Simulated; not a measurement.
All-electron atom: the niobium ion Nb4+ in [Ar] 3d10 4s2 4p4 4d3 (not the ground configuration). Method: scalar-relativistic Kohn-Sham, LDA (Slater exchange, Perdew-Zunger correlation), spin-polarised, spherical densities, point nucleus; open shells are filled with parallel spins first (spin-orbit coupling, left out, can overturn this in heavy ions); computed with a radial shooting solver on a logarithmic mesh with Libxc functionals.

Unscreened Slater integrals over Kohn-Sham orbitals (eV). They are taken over the spin-up orbitals.

F0(4d,4d): 15.843
F2(4d,4d): 8.1461
F4(4d,4d): 5.4022
F0(4d,4p): 17.484
F2(4d,4p): 8.7795
G1(4d,4p): 10.987
G3(4d,4p): 6.7688
F0(4d,4s): 18.046
G2(4d,4s): 8.0090
F0(4d,3d): 21.153
F2(4d,3d): 4.0892
F4(4d,3d): 1.8017
G0(4d,3d): 1.3799
G2(4d,3d): 1.5442
G4(4d,3d): 1.1596
F0(4p,4p): 19.851
F2(4p,4p): 10.497
F0(4p,4s): 20.720
G1(4p,4s): 14.098
F0(4p,3d): 25.618
F2(4p,3d): 6.0482
G1(4p,3d): 1.9821
G3(4p,3d): 1.9091
F0(4s,4s): 21.737
F0(4s,3d): 27.628
G2(4s,3d): 2.3474
F0(3d,3d): 57.321
F2(3d,3d): 28.128
F4(3d,3d): 17.845

Derived for the open shells (J is the average intra-shell exchange parameter used in DFT+U). 4p: J = F2/5 = 2.099 eV. 4d: Racah B = F2/49 - 5 F4/441 = 0.1050 eV, C = 35 F4/441 = 0.4287 eV, C/B = 4.08, F4/F2 = 0.663, J = (F2 + F4)/14 = 0.9677 eV.

Run time: the run behind this needed 0.17 s of wall time on one thread of Arm Neoverse V2. The host was shared with other jobs, which can slow a run.
